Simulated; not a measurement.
Reactions of `O[SiH](Cl)CCl`.

Isolated molecules relaxed with PBE0-D4/def2-TZVP; ΔE leaves out vibrations. CCSD(T)/CBS is the MP2 limit (def2-TZVPP, def2-QZVPP) plus CCSD(T) − MP2 in def2-TZVPP, frozen cores. This one scheme is used for every species. Elements past krypton have def2 core potentials. For I, Nb, Sn outer-core shells are correlated without core-valence functions, which leaves a few kJ/mol of doubt a bond. One conformer a species, not always the lowest.

**Question.** Order these by ΔE at CCSD(T)/CBS, lowest first. (Estimate.)
A. `O[SiH](Cl)CCl` + `O[SiH2]O` → `O[SiH](O)C[SiH](O)Cl` + HCl
B. `O[SiH](Cl)CCl` + `F[Si]S` → `O[SiH](F)CCl` + `S[Si]Cl`
C. `O[SiH](Cl)CCl` + `CC=O` → `O=CC[SiH](O)Cl` + `CCl`
D. `O[SiH](Cl)CCl` + `O[SiH](Cl)Cl` → `O[SiH](Cl)[Si](O)(Cl)Cl` + `CCl`
E. `O[SiH](Cl)CCl` + `C[SiH](O)O` → `C[Si@@H](O)O[Si@H](O)Cl` + `CCl`
F. `O[SiH](Cl)CCl` + `[NH2][Nb](=[O])([OH])[OH]` → `N[SiH](O)CCl` + `[O]=[Nb]([OH])([OH])[Cl]`
G. `O[SiH](Cl)CCl` + `[F][SnH2][I]` → `ClC[SiH](Cl)I` + `[OH][SnH2][F]`

**Answer.** E (-33.2 kcal/mol), A (-27.7 kcal/mol), F (-14.5 kcal/mol), B (-4.6 kcal/mol), C (-1.7 kcal/mol), D (+3.0 kcal/mol), G (+25.1 kcal/mol).

Largest T1 diagnostic: 0.022, for `[NH2][Nb](=[O])([OH])[OH]`.

Wall-clock times of runs on species here: PBE0-D4/def2-TZVP vibrational analysis (12 runs), 1.5 s to 2.9 min each. They ran on 2 to 4 threads of various AMD EPYC and Arm Neoverse processors (where recorded). Some shared hosts; development build.
